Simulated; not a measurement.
Reactions of CH$_{8}$BNSi (`C[SiH2]BN`).

Program: an electronic-structure code. Geometries: PBE0-D4/def2-TZVP. ΔE: electronic, gas phase. CBS: MP2 limit from def2 TZ/QZ plus the TZ coupled-cluster correction, frozen cores. This one scheme is used for every species. DFT in def2-TZVPP. For Br, Ge outer-core shells are correlated without core-valence functions, which leaves a few kJ/mol of doubt a bond. Scalar relativity is left out up to krypton. One conformer a species, not always the lowest.

```csv
reaction,ωB97X-V (kJ/mol),CCSD(T)/CBS(def2) (kJ/mol)
`C[SiH2]BN` + `[F][GeH2][F]` → `NBF` + `C[SiH2][GeH2][F]`,-97,-100
`C[SiH2]BN` + `N=CO` → `NB/N=C/O` + `C[SiH3]`,-88,-87
`C[SiH2]BN` + `N[SiH3]` → `C[SiH2]N[SiH3]` + `BN`,-79,-82
`C[SiH2]BN` + HBr → `C[SiH2]BBr` + NH₃,55,48
`C[SiH2]BN` + `CC=C=O` → `B[SiH2]C` + `CC(N)=C=O`,232,236
`C[SiH2]BN` → `B[SiH2]CN`,243,247
`C[SiH2]BN` + SiH₄ → `NB[SiH2][SiH3]` + CH₄,-18,-19
`C[SiH2]BN` + `[NH2][AlH2]` → `C[SiH2]B[NH][AlH2]` + NH₃,30,26
`C[SiH2]BN` + `[F][GeH2][Br]` → `NBBr` + `C[SiH2][GeH2][F]`,-30,-35
```

Largest T1 diagnostic: 0.015, for `CC=C=O`.

Wall times of runs on species here (2 to 14 atoms): PBE0-D4/def2-TZVPP single point (24 runs), 0.25 to 4.2 s each; PBE0-D4/def2-TZVP vibrational analysis (21 runs), 1.7 s to 3.7 min each. They ran on 2 to 4 threads of various AMD EPYC, Arm Neoverse and Intel Xeon processors (where recorded). Some hosts were shared, and the program was a development build.
